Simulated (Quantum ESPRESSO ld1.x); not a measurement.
Lr21+, 82 electrons, occupied as [Hg] 5f2.

Calculated with ld1.x of Quantum ESPRESSO 7.5: Dirac Kohn-Sham, PW91, spin-unpolarised, spherical densities, point nucleus; open shells fill j = l - 1/2 first.

Energy parts (Ry):
total: -75276.76
kinetic: 100228.31
electron-nucleus: -198798.55
Hartree: 24447.98
exchange-correlation: -1154.50

Orbitals (lengths in bohr, moments of r in powers of bohr; <r^-3> diverges for s and p1/2; r(max) is where P^2 peaks; r(90%) holds 90 % of the orbital's charge):
| orbital | occ. | eigenvalue (Ry) | <r^-3> | r(max) | r(90%) | <r> |
|---|---|---|---|---|---|---|
| 1s1/2 | 2 | -11345.0546 | - | 0.0065 | 0.0214 | 0.01138 |
| 2s1/2 | 2 | -2245.8450 | - | 0.040 | 0.0750 | 0.04689 |
| 2p1/2 | 2 | -2172.4477 | - | 0.028 | 0.0643 | 0.03730 |
| 2p3/2 | 4 | -1669.1996 | 53700 | 0.038 | 0.0801 | 0.04918 |
| 3s1/2 | 2 | -613.7029 | - | 0.115 | 0.183 | 0.1230 |
| 3p1/2 | 2 | -580.7512 | - | 0.105 | 0.175 | 0.1148 |
| 3p3/2 | 4 | -461.3314 | 14020 | 0.126 | 0.204 | 0.1360 |
| 3d3/2 | 4 | -412.3773 | 2523 | 0.097 | 0.181 | 0.1165 |
| 3d5/2 | 6 | -390.0704 | 1801 | 0.101 | 0.189 | 0.1225 |
| 4s1/2 | 2 | -192.5294 | - | 0.254 | 0.379 | 0.2646 |
| 4p1/2 | 2 | -177.2957 | - | 0.250 | 0.379 | 0.2614 |
| 4p3/2 | 4 | -144.2750 | 3960 | 0.289 | 0.434 | 0.3010 |
| 4d3/2 | 4 | -121.1191 | 686.7 | 0.275 | 0.434 | 0.2936 |
| 4d5/2 | 6 | -115.3672 | 474.8 | 0.284 | 0.449 | 0.3047 |
| 4f5/2 | 6 | -84.9480 | 125.5 | 0.236 | 0.436 | 0.2853 |
| 4f7/2 | 8 | -83.3109 | 115.5 | 0.240 | 0.443 | 0.2904 |
| 5s1/2 | 2 | -71.5842 | - | 0.509 | 0.738 | 0.5258 |
| 5p1/2 | 2 | -65.1073 | - | 0.517 | 0.760 | 0.5378 |
| 5p3/2 | 4 | -55.7686 | 1135 | 0.588 | 0.858 | 0.6094 |
| 5d3/2 | 4 | -46.2573 | 180.8 | 0.612 | 0.917 | 0.6426 |
| 5d5/2 | 6 | -44.7613 | 124.8 | 0.632 | 0.944 | 0.6626 |
| 5f5/2 | 2 | -33.3532 | 27.19 | 0.679 | 1.07 | 0.7324 |
| 5f7/2 | 0 | -33.0038 | 25.07 | 0.690 | 1.08 | 0.7416 |
| 6s1/2 | 2 | -34.7621 | - | 0.958 | 1.33 | 0.9638 |

The highest occupied level is 5f5/2 at -453.79 eV. Summed over all electrons, <r^2> = 14.48 bohr^2, which gives a Langevin (diamagnetic) susceptibility term of -11.5 x 10^-6 cm^3/mol. For comparison, the ionisation energy in NIST's Atomic Spectra Database is 487 eV (theoretical). In exact Kohn-Sham theory the highest level is minus the ionisation energy, but local and semilocal functionals leave it too shallow, through self-interaction and a potential that decays too fast; potentials with the right tail come closer.

Beside tabulated values, note that spin-unpolarised runs miss the spin-polarisation part of the exchange energy of open shells.

The run behind this needed 2 s on one thread (processor not recorded).
